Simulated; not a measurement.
Reactions of CH5FGeO2, SMILES `[OH][GeH]([OH])[CH2]F`.

Calculated with an electronic-structure code (gas phase, PBE0-D4/def2-TZVP geometries, no zero-point term in ΔE). CCSD(T)/CBS adds triple-zeta CCSD(T) − MP2 to the extrapolated MP2 energy (def2 sets, frozen cores). This one scheme is used for every species, atoms too. Functionals use def2-TZVPP. B3LYP here is the variant with VWN-RPA as its local correlation; programs differ in this. Open shells (•) are unrestricted, without spin–orbit coupling. Spin–orbit coupling would lower the free atoms: a little for C, F, O; clearly for Ge. Bonds to Ge are less sure, by a few kJ/mol each and by 10 to 20 or more in all where they break to atoms, as the def2 sets lack core-valence functions. Scalar relativity is left out up to krypton. Each species was taken in one conformer, which may not be the lowest.

| reaction | r2SCAN-D4 (kJ/mol) | B3LYP-D4 (kJ/mol) | CCSD/CBS(def2) (kJ/mol) | ωB97M-V (kJ/mol) |
| --- | --- | --- | --- | --- |
| `[OH][GeH]([OH])[CH2]F` + H₂S → `[OH][GeH]([SH])[CH2]F` + H₂O | -16 | -14 | -14 | -13 |
| `[OH][GeH]([OH])[CH2]F` + CH₃OH → `C[O][GeH]([OH])[OH]` + `CF` | -76 | -75 | -76 | -74 |
| `[OH][GeH]([OH])[CH2]F` + NH₃ → `[NH2][GeH]([OH])[CH2]F` + H₂O | 29 | 28 | 23 | 27 |
| `[OH][GeH]([OH])[CH2]F` → `OC(F)[O][GeH3]` | 66 | 71 | 81 | 68 |
| `[OH][GeH]([OH])[CH2]F` + `CO[SiH2]S` → `C[O][GeH]([OH])[OH]` + `FC[SiH2]S` | 35 | 38 | 39 | 37 |
| `[OH][GeH]([OH])[CH2]F` → `[CH2]` (triplet) + `[OH][GeH]([OH])[F]` | 253 | 274 | 263 | 280 |
| `[OH][GeH]([OH])[CH2]F` + CH₄ → `C[CH2][GeH]([OH])[OH]` + H–F | -49 | -47 | -66 | -53 |
| `[OH][GeH]([OH])[CH2]F` + HCl → `[OH][GeH]([OH])[Cl]` + `CF` | -116 | -114 | -111 | -113 |
| `[OH][GeH]([OH])[CH2]F` → C• + F• + Ge• + 5 H• + 2 O• | 3558 | 3526 | 3513 | 3549 |
| `[OH][GeH]([OH])[CH2]F` + H₂O → `[OH][GeH]([OH])[OH]` + `CF` | -77 | -75 | -75 | -75 |

(1) Give the CCSD(T)/CBS values in the same order. (An estimate is asked.)

Largest T1 diagnostic: 0.012, for `OC(F)[O][GeH3]`.

Answers

(1) The program gave: -16, -76, 23, 81, 38, 275, -68, -110, 3575, -73 kJ/mol.

Wall-clock times of runs on species here (2 to 13 atoms): PBE0-D4/def2-TZVPP single point (20 runs), 0.15 to 3.8 s each on 2 to 4 threads, plus one NVIDIA H100 GPU for one of the runs; PBE0-D4/def2-TZVP vibrational analysis (16 runs), 0.8 s to 3.4 min each on 2 to 4 threads, plus one NVIDIA H100 GPU for one of the runs. They ran on various AMD EPYC and Arm Neoverse processors (where recorded). Some hosts and some GPUs were shared with other jobs. The program was a development build.
